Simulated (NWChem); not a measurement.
System: GaH4SCl; SMILES of its parts S.[Cl][GaH2]

Output (shortened):

```
             Northwest Computational Chemistry Package (NWChem) 7.3.0
             --------------------------------------------------------

                             Geometry "geometry" -> ""
                             -------------------------

 Output coordinates in angstroms (scale by  1.889725989 to convert to a.u.)

  No.       Tag          Charge          X              Y              Z
 ---- ---------------- ---------- -------------- -------------- --------------
    1 Ga                  31.0000     0.84990700     0.26569500     0.03278000
    2 H                    1.0000     1.33509400     0.15065300    -1.44906500
    3 H                    1.0000     1.69422100     0.10798300     1.33925800
    4 Cl                  17.0000    -0.97788000     1.45952600     0.28672100
    5 S                   16.0000    -0.41500700    -2.04290600     0.16009700
    6 H                    1.0000    -1.13216100    -1.67543200     1.24549000
    7 H                    1.0000    -1.38761700    -1.64070100    -0.68825400

 Effective nuclear repulsion energy (a.u.)     328.8009685912

                              NWChem Property Module
                              ----------------------

  itol2e modified to match energy
  convergence criterion.

                                 NWChem DFT Module
                                 -----------------

 Summary of "ao basis" -> "ao basis" (spherical)
 ------------------------------------------------------------------------------
       Tag                 Description            Shells   Functions and Types
 ---------------- ------------------------------  ------  ---------------------
 Ga                          6-31g*                 12       32   5s4p3d
 H                           6-31g*                  2        2   2s
 Cl                          6-31g*                  8       18   4s3p1d
 S                           6-31g*                  8       18   4s3p1d

  itol2e modified to match energy
  convergence criterion.

            General Information
            -------------------
          SCF calculation type: DFT
          Wavefunction type:  closed shell.
          No. of atoms     :     7
          No. of electrons :    68
           Alpha electrons :    34
            Beta electrons :    34
          Charge           :     0
          Spin multiplicity:     1
          Use of symmetry is: off; symmetry adaption is: off
          Maximum number of iterations: 150
          AO basis - number of functions:    76
                     number of shells:    36
          Convergence on energy requested:  1.00D-07
          Convergence on density requested:  1.00D-05
          Convergence on gradient requested:  5.00D-04

              XC Information
              --------------
                         B3LYP Method XC Potential
                     Hartree-Fock (Exact) Exchange  0.200
                        Slater Exchange Functional  0.800 local
                    Becke 1988 Exchange Functional  0.720 non-local
              Lee-Yang-Parr Correlation Functional  0.810
                  VWN I RPA Correlation Functional  0.190 local

             Grid Information
             ----------------
          Grid used for XC integration:  fine
          Radial quadrature: Mura-Knowles
          Angular quadrature: Lebedev.
          Tag              B.-S. Rad. Rad. Pts. Rad. Cut. Ang. Pts.
          ---              ---------- --------- --------- ---------
          Ga                  1.30      140          10.0       974
          H                   0.35       60          11.0       590
          Cl                  1.00      123          11.0       770
          S                   1.00      123          11.0       770
          Grid pruning is: on
          Number of quadrature shells:   626
          Spatial weights used:  Erf1

      Superposition of Atomic Density Guess
      -------------------------------------

 Sum of atomic energies:       -2781.84459214

      Non-variational initial energy
      ------------------------------

 Total energy =   -2782.416761
 1-e energy   =   -4526.333213
 2-e energy   =    1415.115483
 HOMO         =      -0.336952
 LUMO         =       0.045100

   convergence    iter        energy       DeltaE   RMS-Dens  Diis-err
 ---------------- ----- ----------------- --------- --------- ---------
 d= 0,ls=0.0,diis     1  -2785.4012534273 -3.11D+03  1.42D-02  3.52D-01
 d= 0,ls=0.0,diis     2  -2785.4284351722 -2.72D-02  7.42D-03  1.64D-01
 d= 0,ls=0.0,diis     3  -2785.4522274000 -2.38D-02  2.21D-03  1.86D-02
 d= 0,ls=0.0,diis     4  -2785.4551246837 -2.90D-03  3.66D-04  2.33D-03
 d= 0,ls=0.0,diis     5  -2785.4553205757 -1.96D-04  7.10D-05  1.10D-04
  Resetting Diis
 d= 0,ls=0.0,diis     6  -2785.4553262500 -5.67D-06  2.02D-05  2.51D-06
 d= 0,ls=0.0,diis     7  -2785.4553266132 -3.63D-07  9.26D-06  1.31D-07
 d= 0,ls=0.0,diis     8  -2785.4553266149 -1.70D-09  4.71D-06  1.25D-07

[...]

          -----------------------------------------
          Chemical Shielding Tensors (GIAO, in ppm)
          -----------------------------------------

                                NWChem CPHF Module
                                ------------------

  scftype          =     RHF
  nclosed          =       34
  nopen            =        0
  variables        =     1428
  # of vectors     =        3
  tolerance        = 0.10D-03
  level shift      = 0.00D+00
  max iterations   =       50
  max subspace     =       30

 SCF residual:    5.9602740024981970E-005

Iterative solution of linear equations
  No. of variables     1428
  No. of equations        3
  Maximum subspace       30
        Iterations       50
       Convergence  1.0D-04

   iter   nsub   residual    time
   ----  ------  --------  ---------
     1      3    3.73D-01     107.2
     2      6    1.97D-02     123.9
     3      9    1.48D-03     140.4
     4     12    6.10D-05     156.7

      Atom:    1  Ga
        Diamagnetic
   2644.0880      1.0182     -1.0683
      1.0182   2647.0394      0.0432
     -1.0683      0.0432   2635.8082

        Paramagnetic
  -1012.1094    -69.4042     13.6166
    -69.4042  -1092.5470      5.9676
     13.6166      5.9676   -898.7197

        Total Shielding Tensor
   1631.9786    -68.3860     12.5484
    -68.3860   1554.4924      6.0108
     12.5484      6.0108   1737.0886

           isotropic =    1641.1865
          anisotropy =     146.1128

          Principal Components and Axis System
                 1           2           3
             1738.5951   1670.9224   1514.0422

      1         0.1260      0.8538      0.5051
      2        -0.0144     -0.5075      0.8615
      3         0.9919     -0.1158     -0.0516

      Atom:    2  H
        Diamagnetic
     23.6630      0.1356     -8.2652
      0.1356     21.5229      0.9355
     -8.2652      0.9355     39.1688

        Paramagnetic
     -0.3746     -0.2589      1.4036
     -0.2589     -0.1110      0.0053
      1.4036      0.0053     -4.4246

        Total Shielding Tensor
     23.2884     -0.1233     -6.8616
     -0.1233     21.4119      0.9408
     -6.8616      0.9408     34.7442

           isotropic =      26.4815
          anisotropy =      17.2834

          Principal Components and Axis System
                 1           2           3
               38.0038     21.4236     20.0171

      1        -0.4224      0.2113      0.8815
      2         0.0544      0.9766     -0.2081
      3         0.9048      0.0399      0.4240

      Atom:    3  Cl
        Diamagnetic
   1151.1144     -5.5906     -1.1413
     -5.5906   1149.5511      0.8226
     -1.1413      0.8226   1143.0810

        Paramagnetic
   -186.7129     31.8124    -22.7176
     31.8124    -98.6801      0.1062
    -22.7176      0.1062   -367.0703

        Total Shielding Tensor
    964.4015     26.2218    -23.8590
     26.2218   1050.8709      0.9288
    -23.8590      0.9288    776.0107

           isotropic =     930.4277
          anisotropy =     191.8259

          Principal Components and Axis System
                 1           2           3
             1058.3117    959.9987    772.9728

      1         0.2736      0.9536      0.1257
      2         0.9616     -0.2739     -0.0152
      3        -0.0200     -0.1250      0.9920

      Atom:    4  S
        Diamagnetic
   1054.4218      1.9299     -0.0422
      1.9299   1057.4727     -0.2001
     -0.0422     -0.2001   1053.8493

        Paramagnetic
   -540.7593     22.9288     24.7053
     22.9288   -422.7796     -4.3737
     24.7053     -4.3737   -363.9468

        Total Shielding Tensor
    513.6625     24.8586     24.6631
     24.8586    634.6932     -4.5739
     24.6631     -4.5739    689.9024

           isotropic =     612.7527
          anisotropy =     120.8400

          Principal Components and Axis System
                 1           2           3
              693.3127    639.5985    505.3469

      1         0.1331      0.1927      0.9722
      2        -0.0209      0.9813     -0.1916
      3         0.9909     -0.0052     -0.1347

      Atom:    5  H
        Diamagnetic
     27.1600     -0.5061     -9.3860
     -0.5061     25.2341      1.8733
     -9.3860      1.8733     33.3879

        Paramagnetic
      1.0633      0.2122      3.9057
      0.2122      2.0264     -1.1752
      3.9057     -1.1752      1.3253

        Total Shielding Tensor
     28.2233     -0.2939     -5.4803
     -0.2939     27.2606      0.6981
     -5.4803      0.6981     34.7132

           isotropic =      30.0657
          anisotropy =      11.7371

          Principal Components and Axis System
                 1           2           3
               37.8904     27.2112     25.0955

      1        -0.4936      0.0720      0.8667
      2         0.0706      0.9966     -0.0426
      3         0.8668     -0.0401      0.4970
```

Level: B3LYP/6-31G* (spherical d), GIAO. All runs use the structure optimised with PBE0/def2-SVP. B3LYP is NWChem's, with the RPA form of VWN correlation. The output numbers the shielded atoms by their place in the input's list. The printed shielding anisotropy is the first printed principal value minus the mean of the other two.

### Question
Write an input that gives this output.

### Answer
Several could match; the one computed here: the input that was run:
```
start job
memory heap 200 mb stack 900 mb global 1100 mb
geometry units angstroms noautosym nocenter noautoz
  Ga     0.849907     0.265695     0.032780
  H      1.335094     0.150653    -1.449065
  H      1.694221     0.107983     1.339258
  Cl    -0.977880     1.459526     0.286721
  S     -0.415007    -2.042906     0.160097
  H     -1.132161    -1.675432     1.245490
  H     -1.387617    -1.640701    -0.688254
end
basis spherical
  Ga library 6-31g*
  H library 6-31g*
  Cl library 6-31g*
  S library 6-31g*
end
dft
  xc b3lyp
  iterations 150
end
property
  shielding 5 1 2 4 5 6
end
task dft property
```
